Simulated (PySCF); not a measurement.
Someone meant to run CASSCF(2,3)/6-31G run with PySCF on CH4BFS, singlet, geometry from GFN2-xTB.

Input for PySCF:
```python
from pyscf import gto, scf, mcscf
import numpy

mol = gto.M(
    atom='''
B     0.43233475    0.08762818    0.95583833
F    -0.14142735    0.16729520    2.13981846
H     1.60247185    0.11378071    0.90312640
S    -0.58085551   -0.05510270   -0.48960890
C     0.67953361   -0.12588626   -1.81422942
H     1.25397043    0.79403950   -1.81718580
H     0.14381113   -0.23408010   -2.75072429
H     1.32740568   -0.98057718   -1.65365512
''',
    basis='6-31g',
    verbose=4,
)

mf = scf.RHF(mol)
mf.kernel()
mc = mcscf.CASSCF(mf, 49, 2)
mc.fix_spin_(ss=0.0)
mc.kernel()
occ = numpy.linalg.eigvalsh(mc.fcisolver.make_rdm1(mc.ci, mc.ncas, mc.nelecas))[::-1]
ss = mc.fcisolver.spin_square(mc.ci, mc.ncas, mc.nelecas)[0]
print('natural occupations', occ.round(4), ' <S^2>', round(ss, 4))
```

It wrote (shortened):

```
method = RHF
initial guess = minao
damping factor = 0
level_shift factor = 0
DIIS = <class 'pyscf.scf.diis.CDIIS'>
diis_start_cycle = 1
diis_space = 8
diis_damp = 0
SCF conv_tol = 1e-09
SCF conv_tol_grad = None
SCF max_cycles = 50
direct_scf = True
direct_scf_tol = 1e-13
Set gradient conv threshold to 3.16228e-05
Initial guess from minao.
init E= -562.287926775293
  HOMO = -0.298791308884342  LUMO = 0.0688803622211394  gap/eV = 10.00486
cycle= 1 E= -561.74217260966  delta_E= 0.546  |g|= 0.492  |ddm|= 2.43
  HOMO = -0.389018674473608  LUMO = 0.09288780601113  gap/eV = 13.11334
cycle= 2 E= -561.799291567514  delta_E= -0.0571  |g|= 0.28  |ddm|= 0.755
  HOMO = -0.388923904954378  LUMO = 0.114237914801909  gap/eV = 13.69173
cycle= 3 E= -561.813231875397  delta_E= -0.0139  |g|= 0.0407  |ddm|= 0.232
  HOMO = -0.387455547408214  LUMO = 0.124017750087082  gap/eV = 13.91790
cycle= 4 E= -561.813853270936  delta_E= -0.000621  |g|= 0.0105  |ddm|= 0.0753
  HOMO = -0.386868196900913  LUMO = 0.121719219139305  gap/eV = 13.83937
cycle= 5 E= -561.813900507304  delta_E= -4.72e-05  |g|= 0.00269  |ddm|= 0.0222
  HOMO = -0.387636336159573  LUMO = 0.121269438649569  gap/eV = 13.84803
cycle= 6 E= -561.81390467301  delta_E= -4.17e-06  |g|= 0.000761  |ddm|= 0.00712
  HOMO = -0.387589303272608  LUMO = 0.121447955439077  gap/eV = 13.85161
cycle= 7 E= -561.813905141752  delta_E= -4.69e-07  |g|= 0.000229  |ddm|= 0.00229
  HOMO = -0.387572954561573  LUMO = 0.12143584567423  gap/eV = 13.85083
cycle= 8 E= -561.813905184569  delta_E= -4.28e-08  |g|= 6.44e-05  |ddm|= 0.000705
  HOMO = -0.387598262761863  LUMO = 0.12143072273701  gap/eV = 13.85138
cycle= 9 E= -561.813905188905  delta_E= -4.34e-09  |g|= 1.77e-05  |ddm|= 0.000218
  HOMO = -0.387595815937591  LUMO = 0.121431738842324  gap/eV = 13.85135
cycle= 10 E= -561.813905189216  delta_E= -3.11e-10  |g|= 4.98e-06  |ddm|= 6.86e-05
  HOMO = -0.387596445974941  LUMO = 0.121431430486728  gap/eV = 13.85135
Extra cycle  E= -561.813905189235  delta_E= -1.94e-11  |g|= 2.34e-06  |ddm|= 1.19e-05
converged SCF energy = -561.813905189235
Traceback (most recent call last):
  File "input.py", line 23, in <module>
  File "site-packages/pyscf/mcscf/mc1step.py", line 870, in kernel
  File "site-packages/pyscf/mcscf/casci.py", line 878, in check_sanity
AssertionError
```

Task: What went wrong, and how is it mended?

Result: The active space reaches past the basis. The run stops with an error: `AssertionError`. Mend: 3 orbitals.
```diff
 mf.kernel()
-mc = mcscf.CASSCF(mf, 49, 2)
+mc = mcscf.CASSCF(mf, 3, 2)
 mc.fix_spin_(ss=0.0)
```
The mended run converges to -561.82078 Eh.
